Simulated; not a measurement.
`C=CB(N)CF` and `NB([SiH3])CF` differ in one atom or group.

PBE0-D4/def2-TZVP geometries, multiplicity 1. Each molecule was computed in one conformer, which needn't be the lowest.

```
                                          property  `C=CB(N)CF`
                 HOMO energy (PBE/def2-TZVPP) / eV        -6.43
               LUMO energy (B3LYP/def2-TZVPP) / eV        -0.99
             LUMO energy (ωB97M-V/def2-TZVPP) / eV         1.29
             HOMO–LUMO gap (B3LYP/def2-TZVPP) / eV         6.38
                HOMO energy (PBE0/def2-TZVPP) / eV        -7.61
size of the dipole moment (ωB97M-V/def2-TZVPP) / D         3.12
```

Q: What does the change do to each property? (Estimate.)

A: Computed: 
```tsv
property	`NB([SiH3])CF`	shift
HOMO energy (PBE/def2-TZVPP) / eV	-6.68	-0.25
LUMO energy (B3LYP/def2-TZVPP) / eV	-0.62	0.37
LUMO energy (ωB97M-V/def2-TZVPP) / eV	1.52	0.23
HOMO–LUMO gap (B3LYP/def2-TZVPP) / eV	7.20	0.82
HOMO energy (PBE0/def2-TZVPP) / eV	-8.01	-0.40
size of the dipole moment (ωB97M-V/def2-TZVPP) / D	1.21	-1.91
```

With PBE0 the HOMO falls by 0.40 eV and the LUMO rises by 0.35 eV, so the gap widens by about 0.75 eV. PBE moves the HOMO by -0.25 eV and ωB97M-V by -0.32 eV. Dipoles are sizes alone; their direction can turn.

B3LYP here is the variant with VWN-RPA as its local correlation; programs differ in this.

Positive LUMOs are unbound, so they and the gaps depend on the basis.

Wall-clock times of runs on species here (12 to 13 atoms): PBE0-D4/def2-TZVPP single point (2 runs), 2.7 to 3.2 s each; wB97M-V/def2-TZVPP single point (2 runs), 10 to 13 s each; PBE0-D4/def2-TZVP relaxation (2 runs), 39 to 73 s each. They ran on 4 threads of Arm Neoverse V1 or Arm Neoverse V2. The hosts were shared, so the times are rough. The program was a development build.
